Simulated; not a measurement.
Harmonic frequencies (cm⁻¹) at PBE0-D4/def2-TZVP from the program: 313, 323, 427, 479, 517, 552, 642, 745, 781, 873, 954, 1018, 1145, 1402, 1543, 1648, 2712, 3088, 3152, 3613, 3706.

Each molecule was computed in one conformer, which needn't be the lowest.

(1) Which molecule is it?
A. `NB1BC1`
B. `BC=NB`
C. `[SiH3][Al]1[O][SiH2]1`
D. `[CH3][Ga]1[NH][Al]1[Cl]`

## Answers

(1) A.

Wall-clock times of runs on species here: PBE0-D4/def2-TZVP vibrational analysis (4 runs), 92 s to 2.8 min each. They ran on 2 threads of AMD EPYC 7R13 or Arm Neoverse V1, plus one NVIDIA H100 GPU for one of the runs. Shared hosts and GPUs; development build.
